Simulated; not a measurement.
Energy profile

The step: CH₅BO ([BH2][O][CH3]) + SiH₄ → BSiH₅ ([BH2][SiH3]) + CH₄O ([CH3][OH]) (still joined by a long B–O bond); bonds formed: B1–Si7, O2–H6; bonds broken: H6–Si7; bonds weakened to dative contacts: B1–O2 (atoms numbered as in the saddle structure below).

```csv
atom,x (Å),y (Å),z (Å)
B1,-0.7783,-0.1180,0.6131
O2,0.5241,0.6439,1.0273
C3,0.7917,1.8142,0.2737
H4,-1.2404,-0.7169,1.5417
H5,-1.5042,0.5211,-0.0995
H6,0.5536,-0.3560,0.2995
Si7,-0.2223,-1.7315,-0.7368
H8,1.7456,2.2233,0.6088
H9,-0.0049,2.5446,0.4348
H10,0.8491,1.5928,-0.7980
H11,0.6529,-2.8264,-0.2325
H12,-1.6166,-2.2363,-0.8330
H13,0.2496,-1.3548,-2.0991
```

Electronic energies by CCSD(T) at an estimated basis limit (MP2 extrapolated from triple and quadruple zeta, plus CCSD(T) − MP2 in triple zeta), on PBE0-D4/def2-TZVP structures; CH9BOSi, singlet; no counterpoise correction. Program: an electronic-structure code. Basis: def2-TZVPP and def2-QZVPP. Cores are frozen in the correlated methods. Extrapolation: Hartree–Fock as exp(−7.88 √X), correlation as X^−2.97.

Question: Give the profile in kcal/mol, counted from the separated reactants. (An estimate is asked for; the value comes from the calculation.)

Answer: The calculation gives:
```tsv
point	kcal/mol
separated: CH5BO (linked as [BH2][O][CH3]; B1, O2, C3, H4, H5, H8, H9, H10; singlet) + SiH4 (H6, Si7, H11, H12, H13; singlet)	0.00
start structure	-1.39
saddle	47.16
end structure	20.53
separated: BSiH5 (linked as [BH2][SiH3]; B1, H4, H5, Si7, H11, H12, H13; singlet) + CH4O (linked as [CH3][OH]; O2, C3, H6, H8, H9, H10; singlet)	41.79
```

No T1 diagnostic of these runs exceeds 0.014.

For scale, one of the runs: CCSD(T)/def2-TZVPP, 261 basis functions, launched by `dft run in.yaml --threads 4 --pin off --events-out ev --progress --plain --max-ram 9574MiB`. The run took 2 min on 4 CPU threads of an Arm Neoverse V1 (shared host), with 6.2 GiB of host memory at its peak.
